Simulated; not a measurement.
The hafnium ion Hf48+, configuration [Ar] 3d6. Method: scalar-relativistic Kohn-Sham, PBE, spin-unpolarised, spherical densities, finite nucleus; Fermi nuclear charge, rms radius 5.347 fm; computed with a radial shooting solver on a logarithmic mesh with Libxc functionals.

Local quantities along the radius. ELF = 1/(1 + alpha^2) is the electron localisation function; alpha = (tau - tau_W)/tau_unif compares the Pauli kinetic energy density with that of the uniform gas; 4 pi r^2 rho is in e/bohr; s = |grad rho|/(2 (3 pi^2)^(1/3) rho^(4/3)) is the reduced gradient; r v_xc is r times the local exchange-correlation potential (hartree bohr). tau is taken from the large components.

r (bohr),ELF,alpha,4 pi r^2 rho,s,r v_xc
0.0009653,0.999,0.02302,6.425,0.8913,-0.1288
0.001198,0.999,0.02388,8.975,0.8011,-0.1404
0.001487,0.999,0.02519,12.43,0.7294,-0.1557
0.001845,0.999,0.02711,17.05,0.6735,-0.1749
0.00229,0.999,0.02986,23.08,0.6316,-0.1982
0.002842,0.999,0.03382,30.76,0.6020,-0.2258
0.003556,0.998,0.03985,40.61,0.5833,-0.2590
0.004413,0.998,0.04860,51.79,0.5762,-0.2950
0.005477,0.996,0.06211,64.13,0.5798,-0.3343
0.006798,0.993,0.08390,76.59,0.5943,-0.3755
0.008437,0.986,0.1209,87.59,0.6200,-0.4166
0.01047,0.966,0.1873,95.17,0.6561,-0.4549
0.013,0.911,0.3118,97.72,0.6977,-0.4872
0.01626,0.763,0.5575,94.83,0.7284,-0.5122
0.02018,0.525,0.9517,89.21,0.7052,-0.5287
0.02504,0.353,1.353,85.95,0.5829,-0.5441
0.03108,0.354,1.352,90.60,0.4009,-0.5870
0.03858,0.514,0.9715,104.5,0.2958,-0.6847
0.04788,0.702,0.6523,120.5,0.3155,-0.7942
0.05942,0.771,0.5449,125.7,0.4128,-0.8683
0.07434,0.674,0.6958,111.5,0.5387,-0.8846
0.09226,0.397,1.232,88.46,0.5723,-0.8506
0.1145,0.280,1.602,77.00,0.3772,-0.8417
0.1421,0.490,1.020,83.12,0.2425,-0.9909
0.1764,0.740,0.5931,86.47,0.3583,-1.118
0.2189,0.801,0.4991,67.07,0.6252,-1.091
0.2717,0.714,0.6337,34.25,1.110,-0.8862
0.3399,0.392,1.245,10.01,2.211,-0.6351
0.4218,0.067,3.741,1.655,5.047,-0.5377
0.5236,0.003,18.84,0.1315,14.35,-0.3028
0.6498,0.000,175.9,0.004280,54.00,-0.1072

On this mesh the ELF has minima near r = 0.028, 0.11 bohr, which separate the shells, and maxima near 0.059 (0.77), 0.22 (0.80).

Time and hardware: the run behind this took 0.06 s (wall time) on one thread of Arm Neoverse V2. The host was shared with other jobs.
